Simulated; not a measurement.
`C[CH](N)[GaH2]` + H₂O → `C[CH](O)[GaH2]` + NH₃ at 500 K and 1 bar (formal hydrolysis of a C–N bond).

Calculated with an electronic-structure code (gas phase, PBE0-D4/def2-TZVP geometries, no zero-point term in ΔE). CCSD(T)/CBS adds triple-zeta CCSD(T) − MP2 to the extrapolated MP2 energy (def2 sets, frozen cores). This one scheme is used for every species. For Ga outer-core shells are correlated without core-valence functions, which leaves a few kJ/mol of doubt a bond. Scalar relativity is left out up to krypton. One conformer a species, not always the lowest. Close contacts that the SMILES don't draw, and that count in the energies: Ga···N 2.54 Å in `C[CH](N)[GaH2]`; Ga···O 2.32 Å in `C[CH](O)[GaH2]`.

| species | CCSD(T)/CBS energy (Eh) | H − E (kJ/mol) | S (J/(mol·K)) |
| --- | --- | --- | --- |
| `C[CH](N)[GaH2]` | -2059.53073 | 296.2 | 402.8 |
| H₂O | -76.37941 | 73.2 | 206.3 |
| `C[CH](O)[GaH2]` | -2079.39695 | 261.6 | 396.2 |
| NH₃ | -56.50880 | 108.2 | 211.8 |

H − E and S are ideal-gas, rigid-rotor, harmonic terms from PBE0-D4/def2-TZVP, for one conformer and one mirror image of each species. 1 Eh = 2625.50 kJ/mol, R = 8.31446 J/(mol·K).

**Question.** By hand: ΔE, ΔH, ΔS and ΔG.

**Answer.** ΔE = (-2079.39695) + (-56.50880) − (-2059.53073) − (-76.37941) = 0.00439 Eh = 11.5 kJ/mol. Δ(H − E) = 261.6 + 108.2 − 296.2 − 73.2 = 0.4, so ΔH = 11.9 kJ/mol. ΔS = 396.2 + 211.8 − 402.8 − 206.3 = -1.1 J/(mol·K). ΔG = 11.9 − 500 × (-1.1)/1000 = 12.5 kJ/mol.

**Question.** By hand: the equilibrium constant, and the temperature at which ΔG would vanish if ΔH and ΔS stayed fixed.

**Answer.** log₁₀ K = −ΔG/(RT ln 10) = -1.3. ΔH and −TΔS have one sign here, so there is no such temperature.

The number of gas molecules stays the same, so ΔS is small and ΔH decides. A doubt of 5 kJ/mol in ΔE shifts log₁₀ K by 0.5 here. Other conformers and mirror images would add mixing entropy, several J/(mol·K) or more a flexible species. These are equilibria of isolated gas molecules and say nothing of rates. Largest T1 diagnostic: 0.014 (customary marks: 0.02 for closed shells, 0.045 for open ones).

ΔS is within the doubt of such terms, so its sign, and with it that verdict, could turn.

Wall-clock times of runs on species here (3 to 12 atoms): PBE0-D4/def2-TZVP relaxation (4 runs), 0.8 to 58 s each on 2 threads, plus one NVIDIA H100 GPU for 2 of the runs; PBE0-D4/def2-TZVP vibrational analysis (4 runs), 0.8 s to 2 min each on 2 threads, plus one NVIDIA H100 GPU for 2 of the runs. The processor was AMD EPYC 7R13 (where recorded). Some hosts and some GPUs were shared, so the times are rough. The program was a development build.
